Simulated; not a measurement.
The mean radii <r> (bohr) of the occupied orbitals of an atom or ion are listed with their occupations. Method: Dirac Kohn-Sham, LDA (Slater exchange, Perdew-Wang correlation), spin-unpolarised, spherical densities, finite nucleus; Fermi nuclear charge, rms radius of each element as measured or else 0.836 A^(1/3) + 0.57 fm; computed with a radial shooting solver on a logarithmic mesh with Libxc functionals.

orbital  occ.      <r>
1s1/2       2  0.01261
2s1/2       2  0.05206
2p1/2       2  0.04178
2p3/2       4  0.05271
3s1/2       2   0.1359
3p1/2       2   0.1271
3p3/2       4   0.1467
3d3/2       4   0.1261
3d5/2       6   0.1318
4s1/2       2   0.2939
4p1/2       2   0.2910
4p3/2       4   0.3290
4d3/2       4   0.3235
4d5/2       6   0.3346
4f5/2       6   0.3190
4f7/2       8   0.3244
5s1/2       2   0.6017
5p1/2       2   0.6214
5p3/2       4   0.7023
5d3/2       4   0.7743
5d5/2       6   0.8025
6s1/2       2    1.333
6p1/2       2    1.492
6p3/2       4    1.773
5f5/2       6    1.234
7s1/2       2    3.943
5f7/2       3    1.294

Name the element and its charge. Open shells, if any, fill j = l - 1/2 first.

Answer. Z = 97, berkelium, charge 0: Bk in [Rn] 5f9 7s2. The 1s radius gives Z: for a bare nucleus <r> = (2 gamma + 1)/(2Z) with gamma = sqrt(1 - (Z/c)^2), 0.01244 bohr for Z = 97, and screening makes it slightly larger (0.01261 here). The occupations add up to 97, and the charge is Z minus that.

The calculation behind this took 0.19 s of wall time on one thread (processor not recorded).
